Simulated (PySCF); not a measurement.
## Telling isomers of C9H18Si apart by NMR

Equivalent nuclei averaged, isolated molecule, non-relativistic Hamiltonian, single conformer. NMR shieldings at PBE0/pcSseg-1/GIAO; PBE0-D3(BJ)/def2-SVP geometry; PySCF 2.14.0 with density-fitted response routines.

Referencing at the same level of theory: TMS for 1H (31.27 ppm), 13C (184.41 ppm). Where no couplings were computed, multiplicities follow the n + 1 count of equivalent neighbours, and m marks all less simple cases (inequivalent or close neighbours, rings, F or P nearby). Shifts are as computed. Against solution values, carbons near 30 ppm lie about +2 ppm off and those near 130 ppm about +5 ppm. Of 1211 compounds with measured shifts, 218 miss one by over three times the rms of a fit or turn the order of signals round; such compounds aren't used in these exercises.

(1) Tabulate the signals of `[SiH3]C[C@]12CCC[C@H]1CCC2`, `C1CC([C@@H]2CCC[SiH2]C2)C1`, `C[C@H]1CCC[Si]12CCCC2`, `C[C@H]1CC[Si]2(CCCC2)C1` and their relative energies.

(2) What is the quickest way to tell C1CC([C@@H]2CCC[SiH2]C2)C1 from C[C@H]1CC[Si]2(CCCC2)C1?

(3) What is the quickest way to tell C1CC([C@@H]2CCC[SiH2]C2)C1 from C[C@H]1CCC[Si]12CCCC2?

(4) What is the quickest way to tell [SiH3]C[C@]12CCC[C@H]1CCC2 from C1CC([C@@H]2CCC[SiH2]C2)C1?

## Answers

(1) 
| SMILES | carbon types | δC | δH | E rel. (kcal/mol) |
| --- | --- | --- | --- | --- |
| [SiH3]C[C@]12CCC[C@H]1CCC2 | 1×C 1×CH 7×CH2 | 51.6, 50.3, 45.9, 36.6, 28.1, 24.6 | 3.86 (t, 3H), 1.85 (m, 1H), 1.70 (m, 2H), 1.49 (m, 2H), 1.42 (m, 2H), 1.41 (m, 2H), 1.38 (m, 2H), 1.17 (m, 2H), 0.86 (q, 2H) | 19.3 |
| C1CC([C@@H]2CCC[SiH2]C2)C1 | 2×CH 7×CH2 | 47.2, 45.9, 33.5, 29.4, 29.1, 27.1, 18.4, 12.1, 9.3 | 4.11 (m, 1H), 4.02 (m, 1H), 1.99 (m, 1H), 1.96 (m, 1H), 1.92 (m, 1H), 1.74 (m, 1H), 1.66 (m, 1H), 1.61 (m, 1H), 1.52 (m, 1H), 1.45 (m, 1H), 1.45 (m, 1H), 1.26 (m, 1H), 0.84 (m, 1H), 0.81 (m, 1H), 0.77 (m, 1H), 0.50 (m, 1H), 0.49 (m, 1H), -0.07 (m, 1H) | 28.4 |
| C[C@H]1CCC[Si]12CCCC2 | 1×CH 7×CH2 1×CH3 | 40.5, 30.9, 30.3, 29.0, 23.0, 17.5, 15.3, 14.7, 10.8 | 1.92 (m, 1H), 1.92 (m, 1H), 1.90 (m, 1H), 1.87 (m, 1H), 1.20 (m, 1H), 1.07 (m, 1H), 1.06 (d, 3H), 1.03 (m, 1H), 0.84 (m, 1H), 0.76 (m, 1H), 0.73 (m, 1H), 0.68 (m, 1H), 0.63 (m, 1H), 0.57 (m, 1H), 0.50 (m, 1H), 0.47 (m, 1H) | 2.7 |
| C[C@H]1CC[Si]2(CCCC2)C1 | 1×CH 7×CH2 1×CH3 | 38.7, 38.7, 30.4, 30.3, 25.0, 23.2, 15.5, 14.9, 14.6 | 1.91 (m, 1H), 1.90 (m, 1H), 1.78 (m, 1H), 1.32 (m, 1H), 1.08 (d, 3H), 1.04 (m, 1H), 1.03 (m, 1H), 0.82 (m, 1H), 0.82 (m, 1H), 0.81 (m, 1H), 0.79 (m, 1H), 0.74 (m, 1H), 0.57 (m, 1H), 0.40 (m, 1H), 0.38 (m, 1H), 0.04 (m, 1H) | 0.0 |

Energies are electronic energies at PBE0/pcSseg-1 on these geometries, without zero-point or thermal terms, each for the one conformer computed, which needn't be the lowest.

(2) Both give the same number of carbon signals, but DEPT or the intensities differ. The first has an sp3 CH in a ring at 47.2 ppm, the second a methyl carbon (CH3) at 25.0 ppm. Their most deshielded carbons lie at 47.2 and 38.7 ppm. In the proton spectra the most deshielded non-exchanging signals are 4.11 (m, 1H) and 1.91 (m, 1H).

(3) Both give the same number of carbon signals, but DEPT or the intensities differ. The first has an sp3 CH in a ring at 47.2 ppm, the second a methyl carbon (CH3) at 17.5 ppm. Their most deshielded carbons lie at 47.2 and 40.5 ppm. In the proton spectra the most deshielded non-exchanging signals are 4.11 (m, 1H) and 1.92 (m, 1H).

(4) Count the carbon signals: 6 against 9. The first has a quaternary sp3 carbon in a ring (C) at 51.6 ppm, the second an sp3 CH2 bonded to Si at 9.3 ppm. Their most deshielded carbons lie at 51.6 and 47.2 ppm.

Run times: 4 timed runs behind this (PBE0/pcSseg-1 NMR shielding; inputs of 28 atoms) took 67 s to 3.6 min of wall time each, on one thread of AMD EPYC or Arm Neoverse N1 (where recorded). Some hosts were shared with other jobs.
